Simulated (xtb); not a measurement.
C15H3F18O6Y, SMILES FC(F)(F)C1=CC(=[O]->[Y]23([O]1)([O]C(=CC(=[O]->2)C(F)(F)F)C(F)(F)F)[O]C(=CC(=[O]->3)C(F)(F)F)C(F)(F)F)C(F)(F)F. All values are semi-empirical tight-binding results from xtb (GFN2-xTB unless named), good for trends rather than for accurate numbers. Geometry: GFN2-xTB. Other conformers were not sampled.

Optimised geometry:

Bonds (Å): Y1–C6 3.028, Y1–C8 3.030, Y1–O13 2.076, Y1–O14 2.074, Y1–C20 3.029, Y1–C22 3.028, Y1–O27 2.072, Y1–O28 2.073, Y1–C34 3.031, Y1–C36 3.031, Y1–O41 2.076, Y1–O42 2.076, F2–C3 1.329, C3–F4 1.336, C3–F5 1.336, C3–C6 1.549, C6–C7 1.396, C6–O14 1.254, C7–C8 1.397, C7–H15 1.079, C8–C9 1.549, C8–O13 1.253, C9–F10 1.328, C9–F11 1.338, C9–F12 1.336, F16–C17 1.328, C17–F18 1.338, C17–F19 1.337, C17–C20 1.549, C20–C21 1.397, C20–O28 1.253, C21–C22 1.396, C21–H29 1.079, C22–C23 1.549, C22–O27 1.253, C23–F24 1.328, C23–F25 1.338, C23–F26 1.337, F30–C31 1.328, C31–F32 1.338, C31–F33 1.336, C31–C34 1.549, C34–C35 1.397, C34–O42 1.253, C35–C36 1.396, C35–H43 1.079, C36–C37 1.549, C36–O41 1.254, C37–F38 1.329, C37–F39 1.337, C37–F40 1.336. Angles (°): C6–Y1–C8 47.2, C6–Y1–O13 65.8, C6–Y1–O14 18.7, C6–Y1–C20 114.5, C6–Y1–C22 155.0, C6–Y1–O27 160.3, C6–Y1–O28 97.1, C6–Y1–C34 106.0, C6–Y1–C36 89.7, C6–Y1–O41 84.4, C6–Y1–O42 111.2, C8–Y1–O13 18.6, C8–Y1–O14 65.7, C8–Y1–C20 99.5, C8–Y1–C22 112.6, C8–Y1–O27 113.2, C8–Y1–O28 92.4, C8–Y1–C34 146.8, C8–Y1–C36 105.8, C8–Y1–O41 89.3, C8–Y1–O42 158.2, O13–Y1–O14 84.3, O13–Y1–C20 90.2, O13–Y1–C22 94.4, O13–Y1–O27 94.7, O13–Y1–O28 88.5, O13–Y1–C34 158.3, O13–Y1–C36 111.3, O13–Y1–O41 93.0, O13–Y1–O42 176.2, O14–Y1–C20 113.9, O14–Y1–C22 161.1, O14–Y1–O27 178.9, O14–Y1–O28 95.3, O14–Y1–C34 89.8, O14–Y1–C36 85.2, O14–Y1–O41 85.8, O14–Y1–O42 92.9, C20–Y1–C22 47.2, C20–Y1–O27 65.8, C20–Y1–O28 18.6, C20–Y1–C34 111.3, C20–Y1–C36 153.1, C20–Y1–O41 160.2, C20–Y1–O42 93.3, C22–Y1–O27 18.6, C22–Y1–O28 65.8, C22–Y1–C34 97.8, C22–Y1–C36 112.6, C22–Y1–O41 113.0, C22–Y1–O42 89.1, O27–Y1–O28 84.4, O27–Y1–C34 91.2, O27–Y1–C36 95.4, O27–Y1–O41 94.4, O27–Y1–O42 88.1, O28–Y1–C34 112.9, O28–Y1–C36 160.1, O28–Y1–O41 178.3, O28–Y1–O42 94.3, C34–Y1–C36 47.2, C34–Y1–O41 65.7, C34–Y1–O42 18.6, C36–Y1–O41 18.6, C36–Y1–O42 65.8, O41–Y1–O42 84.3, F2–C3–F4 107.8, F2–C3–F5 108.0, F2–C3–C6 110.6, F4–C3–F5 107.1, F4–C3–C6 112.0, F5–C3–C6 111.2, Y1–C6–C3 147.0, Y1–C6–C7 96.1, Y1–C6–O14 32.0, C3–C6–C7 116.7, C3–C6–O14 115.4, C7–C6–O14 127.8, C6–C7–C8 120.6, C6–C7–H15 119.8, C8–C7–H15 119.6, Y1–C8–C7 96.0, Y1–C8–C9 147.8, Y1–C8–O13 32.0, C7–C8–C9 116.1, C7–C8–O13 127.9, C9–C8–O13 115.9, C8–C9–F10 111.0, C8–C9–F11 111.3, C8–C9–F12 111.4, F10–C9–F11 107.9, F10–C9–F12 108.1, F11–C9–F12 107.0, Y1–O13–C8 129.4, Y1–O14–C6 129.4, F16–C17–F18 107.9, F16–C17–F19 108.0, F16–C17–C20 111.0, F18–C17–F19 107.0, F18–C17–C20 111.5, F19–C17–C20 111.2, Y1–C20–C17 147.7, Y1–C20–C21 96.0, Y1–C20–O28 31.9, C17–C20–C21 116.2, C17–C20–O28 115.9, C21–C20–O28 127.9, C20–C21–C22 120.7, C20–C21–H29 119.7, C22–C21–H29 119.7, Y1–C22–C21 96.1, Y1–C22–C23 147.6, Y1–C22–O27 31.9, C21–C22–C23 116.3, C21–C22–O27 127.9, C23–C22–O27 115.8, C22–C23–F24 110.9, C22–C23–F25 111.5, C22–C23–F26 111.3, F24–C23–F25 107.9, F24–C23–F26 108.0, F25–C23–F26 107.0, Y1–O27–C22 129.5, Y1–O28–C20 129.5, F30–C31–F32 107.9, F30–C31–F33 108.0, F30–C31–C34 111.0, F32–C31–F33 107.0, F32–C31–C34 111.5, F33–C31–C34 111.2, Y1–C34–C31 147.7, Y1–C34–C35 96.1, Y1–C34–O42 31.9, C31–C34–C35 116.2, C31–C34–O42 115.8, C35–C34–O42 127.9, C34–C35–C36 120.6, C34–C35–H43 119.6, C36–C35–H43 119.7, Y1–C36–C35 96.1, Y1–C36–C37 147.2, Y1–C36–O41 31.9, C35–C36–C37 116.6, C35–C36–O41 127.9, C37–C36–O41 115.5, C36–C37–F38 110.7, C36–C37–F39 111.9, C36–C37–F40 111.2, F38–C37–F39 107.8, F38–C37–F40 108.0, F39–C37–F40 107.1, Y1–O41–C36 129.5, Y1–O42–C34 129.5.

For metal compounds this method's bond lengths and energies can be far off.

Computed properties:
```
Property                                        Value
-------------------------------------  --------------
orbital gap                                   2.23 eV
zero-point energy                      115.4 kcal/mol
G − E(el) at 298.15 K (modified RRHO)   66.3 kcal/mol
```

Task: Give the atomic charges and the Wiberg bond orders between heavy atoms. (An estimate is asked for; the answer gives what the named calculation found.)

Result: charges (e) Y1 0.71, F2 -0.17, C3 0.48, F4 -0.18, F5 -0.18, C6 0.21, C7 -0.11, C8 0.21, C9 0.48, F10 -0.17, F11 -0.18, F12 -0.18, O13 -0.29, O14 -0.29, H15 0.12, F16 -0.17, C17 0.48, F18 -0.18, F19 -0.18, C20 0.21, C21 -0.11, C22 0.21, C23 0.48, F24 -0.17, F25 -0.18, F26 -0.18, O27 -0.29, O28 -0.29, H29 0.12, F30 -0.17, C31 0.48, F32 -0.18, F33 -0.18, C34 0.21, C35 -0.11, C36 0.21, C37 0.48, F38 -0.17, F39 -0.18, F40 -0.18, O41 -0.29, O42 -0.29, H43 0.12. Bond orders F2–C3 0.97, C3–F4 0.96, C3–F5 0.96, C3–C6 0.89, C6–C7 1.34, C7–C8 1.33, C8–C9 0.89, C9–F10 0.98, C9–F11 0.96, C9–F12 0.96, Y1–O13 0.43, C8–O13 1.50, Y1–O14 0.43, C6–O14 1.50, F16–C17 0.98, C17–F18 0.96, C17–F19 0.96, C17–C20 0.89, C20–C21 1.34, C21–C22 1.34, C22–C23 0.89, C23–F24 0.98, C23–F25 0.96, C23–F26 0.96, Y1–O27 0.43, C22–O27 1.50, Y1–O28 0.43, C20–O28 1.50, F30–C31 0.98, C31–F32 0.96, C31–F33 0.96, C31–C34 0.89, C34–C35 1.33, C35–C36 1.34, C36–C37 0.89, C37–F38 0.97, C37–F39 0.96, C37–F40 0.96, Y1–O41 0.42, C36–O41 1.50, Y1–O42 0.43, C34–O42 1.50.
